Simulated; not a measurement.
The same group exchange along the group B, Al, Ga.

Computed with an electronic-structure code on PBE0-D4/def2-TZVP structures; ΔE is electronic, products minus reactants. CCSD(T)/CBS is the MP2 limit (def2-TZVPP, def2-QZVPP) plus CCSD(T) − MP2 in def2-TZVPP, frozen cores. DFT in def2-TZVPP. For Ga, Se outer-core shells are correlated without core-valence functions, which leaves a few kJ/mol of doubt a bond. Scalar relativity is left out up to krypton. One conformer a species, not always the lowest.

```tsv
reaction	ωB97X-V (eV)	CCSD(T)/CBS(def2) (eV)
`CCB[SeH]` + `CCCS` → `B[SeH]` + `CCCCCS`	0.39	0.39
`C[CH2][AlH][SeH]` + `CCCS` → `[AlH2][SeH]` + `CCCCCS`	0.30	0.32
`C[CH2][GaH][SeH]` + `CCCS` → `[GaH2][SeH]` + `CCCCCS`	0.23	0.32
```

Largest T1 diagnostic: 0.013, for `B[SeH]`.

Wall time of a run on species here: CCSD(T)/def2-QZVPP single point, 3.2 min. It ran on 2 threads (processor not recorded). Development build of the program.
